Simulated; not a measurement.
Molecule: C3H11GaO, charge 0, multiplicity 1. 
Geometry from a B3LYP-D3(BJ)/def2-TZVP optimisation:
SMILES: O.[CH3][Ga]([CH3])[CH3]
```xyz
16

Ga     0.0481     0.0665    -0.2484
C     -0.1561     2.0469    -0.2810
C      1.8828    -0.7306    -0.1507
C     -1.4570    -1.0871    -0.8926
H      0.0267     2.4308    -1.2882
H      0.5548     2.5321     0.3903
H     -1.1644     2.3485     0.0085
H      2.3727    -0.6674    -1.1260
H      1.8608    -1.7875     0.1273
H      2.5207    -0.1968     0.5585
H     -1.4951    -1.0802    -1.9851
H     -1.3412    -2.1293    -0.5839
H     -2.4264    -0.7249    -0.5404
O     -0.4035    -0.3091     1.9652
H     -1.1457    -0.9244     2.0145
H      0.3569    -0.7640     2.3483
```
Charge 0, spin multiplicity 1.

Basis-set convergence of Hartree-Fock and CCSD(T) correlation energies (hartree) with the program. Correlated levels leave the core frozen unless marked. No spin-orbit coupling. Frozen are the shells of the preceding noble gas and the d and f shells that filled before the atom's block. Non-relativistic.

| basis | functions | E(HF) | E(corr, CCSD(T)) |
|---|---|---|---|
| cc-pVDZ | 138 | -2118.10814 | -0.80617 |
| cc-pVTZ | 317 | -2118.24519 | -0.98018 |
| cc-pVQZ | 618 | -2118.26252 | -1.03250 |

Extrapolating the two largest sets (X = 3 and 4) as X^-3: E(corr) = (64·(-1.03250) - 27·(-0.98018))/37 = -1.0707 Eh, an estimate of the basis-set limit. The largest set recovers 96.4 % of it, the smallest 75.3 %.
